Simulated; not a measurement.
Reactions of BFH7NSi2 (`B[SiH](N)[SiH2]F`).

Isolated molecules relaxed with PBE0-D4/def2-TZVP; ΔE leaves out vibrations. CCSD(T)/CBS is the MP2 limit (def2-TZVPP, def2-QZVPP) plus CCSD(T) − MP2 in def2-TZVPP, frozen cores. This one scheme is used for every species. Functionals use def2-TZVPP. Each species was taken in one conformer, which may not be the lowest.

```tsv
reaction	ωB97M-V (kJ/mol)	CCSD/CBS(def2) (kJ/mol)	B2PLYP (kJ/mol)	CCSD(T)/CBS(def2) (kJ/mol)
`B[SiH](N)[SiH2]F` + `N[SiH2]CO` → `BN[SiH2]CO` + `N[SiH2][SiH2]F`	-154	-152	-157	-152
`B[SiH](N)[SiH2]F` + `BN` → `BN[SiH2]F` + `B[SiH2]N`	-66	-68	-66	-65
`B[SiH](N)[SiH2]F` + `C[SiH](O)F` → `BO[SiH](C)F` + `N[SiH2][SiH2]F`	-157	-155	-161	-154
`B[SiH](N)[SiH2]F` + `C1[SiH2][SiH2]1` → `F[SiH2][SiH]1C[SiH2]1` + `B[SiH2]N`	-11	-13	-12	-13
`B[SiH](N)[SiH2]F` + `[CH3][AlH][CH2]F` → `B[SiH](N)F` + `[CH3][AlH][CH2][SiH2]F`	-303	-309	-302	-307
`B[SiH](N)[SiH2]F` + `N[SiH]([SiH3])S` → `BN[SiH]([SiH3])S` + `N[SiH2][SiH2]F`	-166	-161	-166	-162
`B[SiH](N)[SiH2]F` + `N[SiH2][SiH3]` → `F[SiH2]N[SiH2][SiH3]` + `B[SiH2]N`	-90	-91	-89	-89
`B[SiH](N)[SiH2]F` + `O[SiH](F)F` → `F[SiH2]O[SiH](F)F` + `B[SiH2]N`	-133	-139	-137	-134
`B[SiH](N)[SiH2]F` + `CC(O)[SiH3]` → `BOC(C)[SiH3]` + `N[SiH2][SiH2]F`	-172	-168	-176	-169
`B[SiH](N)[SiH2]F` + `C[SiH2]N` → `BN[SiH2]C` + `N[SiH2][SiH2]F`	-164	-160	-166	-160
```

Largest T1 diagnostic: 0.013, for `F[SiH2][SiH]1C[SiH2]1`.

Wall-clock times of runs on species here (6 to 14 atoms): PBE0-D4/def2-TZVPP single point (24 runs), 0.65 to 7.5 s each; wB97M-V/def2-TZVPP single point (24 runs), 2.2 to 19 s each; PBE0-D4/def2-TZVP relaxation (24 runs), 3.3 to 95 s each; PBE0-D4/def2-TZVP vibrational analysis (15 runs), 9 s to 3.8 min each. They ran on 2 to 4 threads of various AMD EPYC, Arm Neoverse and Intel Xeon processors (where recorded). Some hosts were shared, and the program was a development build.
